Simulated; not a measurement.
Coulomb parameter of the 6d shell of neutral lawrencium in the model configuration [Rn] 5f14 6d1 7s1 7p1, as a second difference U = [E(n + 0.5) + E(n - 0.5) - 2 E(n)] / (0.5)^2 with all orbitals relaxed. "Bare": the charge of the atom changes with n. "Screened": the 7s shell takes up the change at fixed total charge, which measures U(6d,6d) + U(7s,7s) - 2 U(6d,7s). All-electron calculation, scalar-relativistic Kohn-Sham, PBE, spin-unpolarised, spherical densities, finite nucleus; Fermi nuclear charge, rms radius 5.95 fm (estimated from 0.836 A^(1/3) + 0.57 fm). Program: a radial shooting solver on a logarithmic mesh with Libxc functionals.

| case | configuration | E - E(n) (eV) |
|---|---|---|
| start | [Rn] 5f14 6d1 7s1 7p1 | 0.000 |
| bare +0.5 | [Rn] 5f14 6d1.5 7s1 7p1 | -0.653 |
| bare -0.5 | [Rn] 5f14 6d0.5 7s1 7p1 | 2.064 |
| screened +0.5 | [Rn] 5f14 6d1.5 7s0.5 7p1 | 1.851 |
| screened -0.5 | [Rn] 5f14 6d0.5 7s1.5 7p1 | -1.828 |

U(bare) = 5.645 eV, U(screened by 7s) = 0.092 eV, against the Slater integral F0(6d,6d) = 8.301 eV with frozen orbitals. The step up makes a negative ion, whose loosely bound charge lowers the bare value.

Cost: 5 timed runs behind this took 0.2 to 0.21 s of wall time each (median 0.2 s), on one thread (processor not recorded).
